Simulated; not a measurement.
Results of a calculation; reference values are marked as such.
Bh2+, 105 electrons, occupied as [Hg] 5f14 6p5.5 6d4 7s1 7d0.5 (fractional occupations, a model configuration).

Code: a radial shooting solver on a logarithmic mesh with Libxc functionals. Model: Dirac Kohn-Sham, BLYP, spin-unpolarised, spherical densities, point nucleus; open shells fill j = l - 1/2 first.

Energy parts (eV):
total: -1139756.09
kinetic: 1575277.47
electron-nucleus: -3107469.63
Hartree: 409943.54
exchange-correlation: -17507.48

Orbitals (lengths in bohr, moments of r in powers of bohr):
\begin{tabular}{lrrr}
orbital & occ. & eigenvalue (eV) & <r> \\ \hline
1s1/2 & 2 & -170201.2 & 0.01063 \\
2s1/2 & 2 & -33843.63 & 0.04373 \\
2p1/2 & 2 & -32743.63 & 0.03450 \\
2p3/2 & 4 & -24321.25 & 0.04706 \\
3s1/2 & 2 & -8954.297 & 0.1153 \\
3p1/2 & 2 & -8464.058 & 0.1073 \\
3p3/2 & 4 & -6448.023 & 0.1297 \\
3d3/2 & 4 & -5739.141 & 0.1108 \\
3d5/2 & 6 & -5376.917 & 0.1171 \\
4s1/2 & 2 & -2499.348 & 0.2480 \\
4p1/2 & 2 & -2271.159 & 0.2445 \\
4p3/2 & 4 & -1707.554 & 0.2860 \\
4d3/2 & 4 & -1367.794 & 0.2781 \\
4d5/2 & 6 & -1272.965 & 0.2894 \\
4f5/2 & 6 & -825.7773 & 0.2696 \\
4f7/2 & 8 & -798.4433 & 0.2749 \\
5s1/2 & 2 & -629.2180 & 0.4959 \\
5p1/2 & 2 & -531.8079 & 0.5076 \\
5p3/2 & 4 & -376.7231 & 0.5920 \\
5d3/2 & 4 & -239.3080 & 0.6345 \\
5d5/2 & 6 & -216.9586 & 0.6613 \\
6s1/2 & 2 & -119.2003 & 1.050 \\
6p1/2 & 2 & -87.2785 & 1.142 \\
5f5/2 & 6 & -59.5564 & 0.8199 \\
6p3/2 & 3.5 & -59.0978 & 1.387 \\
5f7/2 & 8 & -55.4604 & 0.8416 \\
6d3/2 & 4 & -25.1239 & 1.873 \\
7s1/2 & 1 & -24.7130 & 2.533 \\
6d5/2 & 0 & -23.0361 & 1.985 \\
7d3/2 & 0.5 & -7.9017 & 5.208 \\
7d5/2 & 0 & -7.6198 & 5.398 \\
\end{tabular}

The highest occupied level is 7d3/2 at -7.902 eV. The configuration is held as typed, so some empty levels lie below it. Summed over all electrons, <r^2> = 73.39 bohr^2, which gives a Langevin (diamagnetic) susceptibility term of -58.1 x 10^-6 cm^3/mol.

Run time: the run behind this took 0.21 s of wall time on one thread (processor not recorded).
